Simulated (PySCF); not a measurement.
C8H14O.
SMILES with atom numbers: `[CH2:1]=[C:2]([CH2:3][CH3:4])[C:5](=[CH2:6])[CH2:7][O:8][CH3:9]` (hydrogens: H10, H11 on C1; H12, H13 on C3; H14, H15, H16 on C4; H17, H18 on C6; H19, H20 on C7; H21, H22, H23 on C9)

Theory: PBE0-D3(BJ)/def2-SVP geometry optimisation, gas phase (PySCF).

Q: Give the optimised bond lengths and angles.

A: 
```tsv
bond	length (pm)
C1=C2	134.6
C2–C3	151.0
C3–C4	152.7
C2–C5	147.8
C5=C6	134.3
C5–C7	151.6
C7–O8	139.5
O8–C9	139.8
C1–H10	109.1
C1–H11	109.3
C3–H12, C3–H13	110.2
C4–H14, C4–H15, C4–H16	110.0
C6–H17	109.1
C6–H18	109.2
C7–H19, C7–H20	110.6
C9–H21, C9–H22, C9–H23	110.4
```

Bonds in one row agree within 1 pm and their mean is given. A selection of angles:
```tsv
angle	degrees
C2–C1–H10	123.1
C2–C1–H11	120.5
H10–C1–H11	116.3
C1–C2–C3	119.5
C1–C2–C5	121.8
C3–C2–C5	118.7
C2–C3–C4	113.3
C2–C3–H12	109.9
C2–C3–H13	108.4
C4–C3–H12	109.8
H12–C3–H13	105.9
C3–C4–H14	111.1
H14–C4–H15	107.9
C2–C5–C6	123.0
C2–C5–C7	117.8
C6–C5–C7	119.1
C5–C6–H17	122.4
C5–C6–H18	119.8
H17–C6–H18	117.8
C5–C7–O8	114.3
C5–C7–H19	108.7
O8–C7–H19	107.2
O8–C7–H20	110.2
H19–C7–H20	106.5
C7–O8–C9	113.9
O8–C9–H21	107.7
O8–C9–H22	112.5
O8–C9–H23	111.5
H21–C9–H22	108.5
H21–C9–H23	108.4
```

Torsions: C1–C2–C3–C4 100° (anticlinal); C1–C2–C5–C6 178° (antiperiplanar); C2–C5–C7–O8 172° (antiperiplanar); C5–C7–O8–C9 -85° (synclinal). The mirror-image conformer, all signs reversed, is as good.

The C–C distances run from 1.343 Å (C5=C6, drawn double) to 1.527 Å (C3–C4, drawn single), a spread of 0.184 Å. Of the pairs four or more bonds apart, O8···H18 is among the closest relative to their van der Waals radii: 2.35 Å, 86 % of the sum of Bondi's values.

Point group: C1 (no symmetry element, even within 0.4 Å). No PBE0-D3(BJ)/def2-SVP frequencies stand behind this structure, so it isn't proved a minimum. The numbers are those of one conformer.

Run time: the PBE0-D3(BJ)/def2-SVP geometry optimisation behind this (23 atoms in its input) took 3.8 min of wall time on one thread (processor not recorded).
